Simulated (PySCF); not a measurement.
Constitutional and geometric isomers with formula H6O2Si3. Isolated molecules, 0 K electronic values unless said otherwise. One relaxed conformer stands for each flexible species; it need not be the lowest. Strings in code marks are SMILES.

The brightest of the four lowest singlets (TDA) from two functionals at the same geometries (B3LYP-D3(BJ)/def2-TZVP), both in PySCF: PBE-D3(BJ)/def2-TZVP and ωB97X-D3(BJ)/def2-TZVP. Excitations are Tamm–Dancoff values on a coarser integration grid. The basis has no diffuse functions, so Rydberg states are missing or too high.

```csv
species,PBE-D3(BJ)/def2-TZVP (eV),ωB97X-D3(BJ)/def2-TZVP (eV)
"`O=[SiH]O[SiH2][SiH3]` (O–Si–O–Si torsion 0°, Si–O–Si–Si torsion 0°)",5.29,6.66
"`O=[Si](O)[SiH2][SiH3]` (Si–Si–O–H torsion -178°, O–Si–Si–Si torsion -108°)",5.42,6.47
`O[SiH]1[SiH2]O[SiH2]1` (H–O–Si–Si torsion 44°),4.75,5.50
`[SiH3][Si@]1([SiH2]O1)O` (H–O–Si–Si torsion 178°),4.80,5.39
`O1[Si@@H](O)[SiH2][SiH2]1` (H–O–Si–Si torsion 179°),5.39,6.15
`[SiH](O)([SiH]=[SiH2])O`,4.03,4.07
```

Over these rows, drawn at random from the members with no instability flagged (it was tested for open shells, ions and some series alone), PBE minus ωB97X-D3(BJ): mean -0.76 eV, from -1.36 eV to -0.04 eV.
